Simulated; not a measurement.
Stepwise reaction of `C=CC[Si](F)(F)F` with hydrogen, as a gas-phase model of exchange steps in deposition or etching. ΔE in kJ/mol; ΔG adds harmonic PBE0-D4 terms to CCSD(T)/CBS, at 1 bar.

Calculated with an electronic-structure code (gas phase, PBE0-D4/def2-TZVP geometries, no zero-point term in ΔE). CBS: MP2 limit from def2 TZ/QZ plus the TZ coupled-cluster correction, frozen cores. This one scheme is used for every species. Functionals use def2-TZVPP. B3LYP here is the variant with VWN-RPA as its local correlation; programs differ in this. Each species was taken in one conformer, which may not be the lowest.

```
step                                    reaction  PBE-D4  B3LYP-D4  ωB97M-V  CCSD(T)/CBS  ΔG(500 K)
   2  `C=CC[SiH](F)F` + H₂ → `C=CC[SiH2]F` + H–F   131.0     139.5    140.0        136.0      134.0
   3     `C=CC[SiH2]F` + H₂ → `C=CC[SiH3]` + H–F   109.7     118.8    119.4        116.0      114.6
```

(1) Give the row of step 1, `C=CC[Si](F)(F)F` + H₂ → `C=CC[SiH](F)F` + H–F. (Best estimate.)

(2) By hand: ΔE of the 3 steps together at CCSD(T)/CBS.

Answers

(1) The calculation gave: 
```
step                                        reaction  PBE-D4  B3LYP-D4  ωB97M-V  CCSD(T)/CBS  ΔG(500 K)
   1  `C=CC[Si](F)(F)F` + H₂ → `C=CC[SiH](F)F` + H–F   131.3     139.8    140.8        137.3      135.3
```

(2) (137.3) + (136.0) + (116.0) = 389.3 kJ/mol, or 129.8 kJ/mol a step.

In ΔE step 3 is the lowest and step 1 the highest. All are uphill at CCSD(T)/CBS. ΔG lies between 114.6 and 135.3 kJ/mol a step. PBE-D4 differs from CCSD(T)/CBS by -6.3 to -5.0 kJ/mol a step. Only this route is followed, and other bonds may react first. Isolated molecules leave out the surface, adducts and barriers. Largest T1 diagnostic: 0.011.

Wall times of runs on species here (2 to 12 atoms): PBE-D4/def2-TZVPP single point (6 runs), 0.1 to 5.5 s each on 2 to 4 threads; PBE0-D4/def2-TZVP vibrational analysis (6 runs), 0.15 s to 5.9 min each on 2 to 4 threads, plus one NVIDIA H100 GPU for one of the runs. They ran on various AMD EPYC and Arm Neoverse processors (where recorded). Some hosts and some GPUs were shared, and the program was a development build.
